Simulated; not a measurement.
Species: He. Configuration: [He] (the NIST ground configuration).

Calculated with a radial shooting solver on a logarithmic mesh with Libxc functionals: non-relativistic Kohn-Sham, r2SCAN, spin-unpolarised, spherical densities, point nucleus; meta-GGA in the generalised Kohn-Sham scheme.

Energy parts (hartree):
part                    energy
total                 -2.90496
kinetic                2.87260
electron-nucleus      -6.75461
Hartree                2.04183
exchange-correlation  -1.06477

Orbitals (lengths in bohr, moments of r in powers of bohr):
[
 {"orbital": "1s", "occ.": "2", "eigenvalue (hartree)": "-0.60772", "<1/r>": "1.689"}
]

The highest occupied level is 1s at -16.537 eV. Summed over all electrons, <r^2> = 2.439 bohr^2, which gives a Langevin (diamagnetic) susceptibility term of -1.93 x 10^-6 cm^3/mol. Virial ratio -V/T = 2.01126. The density falls to 0.001 e/bohr^3 at r = 2.53 bohr. For comparison, the ionisation energy in NIST's Atomic Spectra Database is 24.587 eV (measured). In exact Kohn-Sham theory the highest level is minus the ionisation energy, but local and semilocal functionals leave it too shallow, through self-interaction and a potential that decays too fast; potentials with the right tail come closer. The electron density at the nucleus is 3.666 e/bohr^3.

Timing: the run behind this took 0.02 s of wall time on one thread of Arm Neoverse V2. The host was shared, so the time is rough.
